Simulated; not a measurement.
Species: Rn1.25+. Configuration: [Xe] 4f14 5d10 6p(up 2.5, down 2.5) 6s(up 1, down 0.75) (fractional occupations, a model configuration).

All-electron calculation, scalar-relativistic Kohn-Sham, r2SCAN, spin-polarised, spherical densities, finite nucleus; meta-GGA in the generalised Kohn-Sham scheme; Fermi nuclear charge, rms radius 5.6915 fm. Program: a radial shooting solver on a logarithmic mesh with Libxc functionals.

Energy parts (Ry):
| part | energy |
|---|---|
| total | -47098.9328 |
| kinetic | 53973.2250 |
| electron-nucleus | -118058.7251 |
| Hartree | 17825.9071 |
| exchange-correlation | -839.3398 |

Orbitals (lengths in bohr, moments of r in powers of bohr):
| orbital | occ. | eigenvalue (Ry) | <r^2> | <1/r> | <r> |
|---|---|---|---|---|---|
| 1s up | 1 | -7252.960 | 0.0003154 | 109.2 | 0.01504 |
| 1s down | 1 | -7252.959 | 0.0003154 | 109.2 | 0.01504 |
| 2s up | 1 | -1323.952 | 0.004752 | 25.72 | 0.06324 |
| 2s down | 1 | -1323.952 | 0.004752 | 25.72 | 0.06324 |
| 2p up | 3 | -1122.946 | 0.004120 | 22.18 | 0.05800 |
| 2p down | 3 | -1122.946 | 0.004120 | 22.18 | 0.05800 |
| 3s up | 1 | -326.3622 | 0.03043 | 9.532 | 0.1630 |
| 3s down | 1 | -326.3616 | 0.03043 | 9.532 | 0.1630 |
| 3p up | 3 | -269.2964 | 0.03194 | 8.514 | 0.1659 |
| 3p down | 3 | -269.2958 | 0.03193 | 8.514 | 0.1659 |
| 3d up | 5 | -214.4132 | 0.02653 | 7.947 | 0.1506 |
| 3d down | 5 | -214.4127 | 0.02653 | 7.947 | 0.1506 |
| 4s up | 1 | -79.07831 | 0.1434 | 4.122 | 0.3565 |
| 4s down | 1 | -79.07694 | 0.1434 | 4.122 | 0.3565 |
| 4p up | 3 | -60.31935 | 0.1650 | 3.683 | 0.3813 |
| 4p down | 3 | -60.31786 | 0.1650 | 3.683 | 0.3813 |
| 4d up | 5 | -39.57770 | 0.1830 | 3.318 | 0.3986 |
| 4d down | 5 | -39.57601 | 0.1830 | 3.318 | 0.3986 |
| 4f up | 7 | -17.01258 | 0.1964 | 2.950 | 0.4073 |
| 4f down | 7 | -17.01086 | 0.1964 | 2.950 | 0.4072 |
| 5s up | 1 | -15.98912 | 0.6649 | 1.782 | 0.7711 |
| 5s down | 1 | -15.98659 | 0.6648 | 1.782 | 0.7711 |
| 5p up | 3 | -10.52085 | 0.8537 | 1.540 | 0.8715 |
| 5p down | 3 | -10.51836 | 0.8530 | 1.540 | 0.8712 |
| 5d up | 5 | -4.39189 | 1.322 | 1.223 | 1.074 |
| 5d down | 5 | -4.38486 | 1.318 | 1.225 | 1.073 |
| 6s up | 1 | -2.51562 | 3.792 | 0.7054 | 1.838 |
| 6s down | 0.75 | -2.48919 | 3.815 | 0.7037 | 1.843 |
| 6p up | 2.5 | -1.37785 | 5.962 | 0.5531 | 2.300 |
| 6p down | 2.5 | -1.36227 | 6.031 | 0.5493 | 2.313 |

The highest occupied level is 6p down at -18.535 eV. The density falls to 0.001 e/bohr^3 at r = 4.20 bohr. Summed over all electrons, <r^2> = 62.69 bohr^2, which gives a Langevin (diamagnetic) susceptibility term of -49.7 x 10^-6 cm^3/mol. The spin density at the nucleus is 148.4 e/bohr^3 (1s 0.6, 2s 0.3, 3s 0.2, 4s 0.1, 5s 1.0, 6s 146.3).

Run time: the calculation behind this took 0.36 s (wall time) on one thread of Arm Neoverse N1. The host was shared with other jobs.
